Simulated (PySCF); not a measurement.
CBr3, charge +1, multiplicity 1. Atoms are numbered in the order given.

```xyz
4

Br    -1.8176     0.0000     0.0000
C      0.0000     0.0000     0.0000
Br     0.9088    -1.5741     0.0000
Br     0.9088     1.5741     0.0000
```
Charge +1, spin multiplicity 1.

Coordinates come from a TPSSh-D3(BJ)/def2-SVP optimisation. The multiplicity is an assumed one; no other spin state was optimised. The isomer is the one that the SMILES or the coordinates give; other isomers of the formula were not compared.

Calculation: PBE/def2-TZVP run with PySCF.

ESP charges are fitted to the potential on shells at 1.4 to 2.0 van der Waals radii. Atomic charges (e):

| atom | ESP fit | Löwdin | meta-Löwdin | IAO |
|---|---|---|---|---|
| Br1 | 0.44 | ___ | 0.37 | 0.41 |
| C2 | -0.30 | ___ | -0.10 | -0.24 |
| Br3 | 0.43 | ___ | 0.37 | 0.41 |
| Br4 | 0.43 | ___ | 0.37 | 0.41 |

### Question
Some entries are withheld; supply them. (Estimate from the structure and the level; the computed values follow.)

### Answer

- Br1, Löwdin: 0.68
- C2, Löwdin: -1.03
- Br3, Löwdin: 0.68
- Br4, Löwdin: 0.68

Computed Mayer and Wiberg (Löwdin basis) orders of the bonds:
```tsv
bond	Mayer	Wiberg
Br1–C2	1.39	2.01
C2–Br3	1.39	2.01
C2–Br4	1.39	2.01
```
